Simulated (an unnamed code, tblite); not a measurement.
Spin states of MnN hexadecafluorophthalocyanine (MnC32N9F16), formally d², each relaxed with PBE-D4/def2-SVP in the unnamed code. Electronic energies in the gas phase.

The xTB rows come from tblite. B3LYP takes the VWN-RPA correlation. Single mean-field runs in def2-SVP are fitted with def2-universal-jkfit. HOMO above LUMO, or a gap near zero within one spin, warns that the state may not be the lowest or that an electron is smeared out.

Singlet geometry (C4v within 0.1 Å):

```xyz
58

F     7.293   -1.394   -2.523
C     6.278   -0.908   -1.811
C     6.552    0.005   -0.766
F     7.817    0.351   -0.530
C     5.514    0.545    0.016
F     5.814    1.403    0.986
C     4.203    0.142   -0.268
C     3.928   -0.773   -1.314
C     4.959   -1.306   -2.099
F     4.744   -2.164   -3.091
C     2.483   -0.959   -1.328
N     1.877   -1.751   -2.197
C     0.562   -1.885   -2.232
N    -0.374   -1.289   -1.409
C    -1.628   -1.705   -1.814
N    -2.801   -1.369   -1.303
C    -2.914   -0.519   -0.296
N    -1.902    0.121    0.393
C    -2.480    0.924    1.357
N    -1.874    1.712    2.229
C    -0.559    1.850    2.262
N     0.380    1.221    1.466
C     1.631    1.672    1.842
N     2.804    1.332    1.334
C     2.917    0.485    0.325
N     1.908   -0.189   -0.335
C     1.498    2.638    2.925
C     2.436    3.382    3.650
F     3.745    3.308    3.431
C     1.958    4.240    4.658
F     2.812    4.963    5.382
C     0.573    4.353    4.923
F     0.168    5.178    5.888
C    -0.368    3.610    4.187
F    -1.661    3.746    4.466
C     0.110    2.750    3.190
C    -3.930    0.803    1.289
C    -4.966    1.395    2.023
F    -4.751    2.258    3.011
C    -6.289    1.047    1.693
F    -7.308    1.576    2.368
C    -6.563    0.134    0.647
F    -7.832   -0.166    0.372
C    -5.521   -0.453   -0.094
F    -5.822   -1.304   -1.071
C    -4.205   -0.111    0.241
C    -1.500   -2.606   -2.952
C    -2.444   -3.289   -3.730
F    -3.754   -3.207   -3.517
C    -1.970   -4.099   -4.778
F    -2.827   -4.776   -5.541
C    -0.585   -4.213   -5.042
F    -0.183   -4.993   -6.045
C     0.361   -3.519   -4.264
F     1.653   -3.651   -4.547
C    -0.113   -2.719   -3.217
Mn    0.028   -0.347    0.295
N     0.120   -1.483    1.263
```

Triplet geometry:

Cartesian coordinates in Å:
```
F 2.0523 -7.2462 -2.1926
C 1.3596 -6.1142 -2.0838
C 0.1586 -5.9718 -2.8079
F -0.2543 -6.9728 -3.5829
C -0.6026 -4.7849 -2.7232
F -1.7312 -4.6967 -3.4173
C -0.1225 -3.7561 -1.9087
C 1.0810 -3.8989 -1.1829
C 1.8337 -5.0739 -1.2542
F 2.9665 -5.2537 -0.5851
C 1.2533 -2.6662 -0.4129
N 2.2556 -2.4874 0.4094
C 2.4067 -1.3505 1.0960
N 1.7102 -0.1667 0.9224
C 2.2290 0.7647 1.8047
N 1.8783 2.0490 1.9268
C 0.8255 2.5344 1.3193
N -0.1067 1.8539 0.5420
C -1.0802 2.7679 0.1486
N -2.1625 2.5421 -0.5516
C -2.4382 1.3321 -1.0481
N -1.5983 0.2324 -1.0932
C -2.2698 -0.7886 -1.7427
N -1.8007 -2.0034 -2.0452
C -0.6614 -2.4380 -1.5696
N 0.1911 -1.8043 -0.6708
C -3.5977 -0.3474 -2.0989
C -4.6657 -0.9769 -2.7577
F -4.6071 -2.2352 -3.1836
C -5.8419 -0.2369 -2.9702
F -6.8833 -0.7949 -3.5882
C -5.9480 1.1063 -2.5317
F -7.0855 1.7660 -2.7524
C -4.8804 1.7383 -1.8708
F -5.0207 2.9997 -1.4739
C -3.7044 1.0016 -1.6581
C -0.7562 4.0896 0.6874
C -1.4154 5.3195 0.6161
F -2.5445 5.5015 -0.0588
C -0.8431 6.4175 1.2958
F -1.4301 7.6115 1.2434
C 0.3507 6.2708 2.0310
F 0.8623 7.3298 2.6554
C 1.0065 5.0221 2.1071
F 2.1251 4.9280 2.8165
C 0.4403 3.9427 1.4239
C 3.2708 0.1555 2.5976
C 4.1033 0.6466 3.6157
F 4.0281 1.8953 4.0668
C 5.0522 -0.2269 4.1750
F 5.8616 0.1949 5.1470
C 5.1656 -1.5657 3.7252
F 6.0780 -2.3576 4.2893
C 4.3324 -2.0601 2.7067
F 4.4698 -3.3232 2.3141
C 3.3845 -1.1894 2.1460
Mn 0.2696 0.1583 -0.4112
N 1.0499 0.6163 -1.6012
```

Run but left out: HF/STO-3G (triplet: ⟨S²⟩ 8.87, where a pure state has 2.00).

Only these spin states were relaxed.

```csv
level,triplet − singlet (kcal/mol),lowest of these,remarks
GFN1-xTB,26.6,singlet,–
GFN2-xTB,19.8,singlet,–
LDA (SPW92)/def2-SVP,25.3,singlet,gap within one spin near zero (triplet)
PBE-D4/def2-SVP,24.8,singlet,–
r2SCAN-D4/def2-SVP,25.1,singlet,–
B3LYP-D4/def2-SVP,26.1,singlet,–
PBE0-D4/def2-SVP,25.3,singlet,–
```

```csv
state,donor atoms,mean metal–ligand distance (Å),range (Å),Mulliken spin on the metal (PBE0)
singlet,5,1.890,1.49–1.99,0
triplet,5,1.887,1.49–1.99,-0.01
```

⟨S²⟩ at PBE0-D4/def2-SVP: singlet 0.00 (pure 0.00), triplet 2.03 (pure 2.00). The unpaired electrons of the triplet sit mostly on the ligands.

Change of the triplet − singlet gap on mixing in exact exchange, in kcal/mol: PBE to PBE0 (25 % exact exchange) 0.4.

The xTB methods have no spin-polarisation term.

Time and hardware: 16 timed runs behind this (inputs of 58 atoms), on 1 to 4 threads of AMD EPYC 7R13, plus one NVIDIA H100 GPU for 12 of the runs. Of these: PBE-D4/def2-SVP single point in the unnamed code (2 runs), 18 to 25 s each on one NVIDIA H100 GPU, with 4 threads; r2SCAN-D4/def2-SVP single point in the unnamed code (2 runs), 18 to 28 s each on one NVIDIA H100 GPU, with 4 threads; B3LYP-D4/def2-SVP single point in the unnamed code (2 runs), 14 to 35 s each on one NVIDIA H100 GPU, with 4 threads; PBE0-D4/def2-SVP single point in the unnamed code (2 runs), 14 to 48 s each on one NVIDIA H100 GPU, with 4 threads; PBE-D4/def2-SVP relaxation in the unnamed code (2 runs), 63 s to 3.4 min each on one NVIDIA H100 GPU, with 4 threads. Each time covers all that its run computed. The hosts and some GPUs were shared, so the times are rough. The unnamed code was a development build.
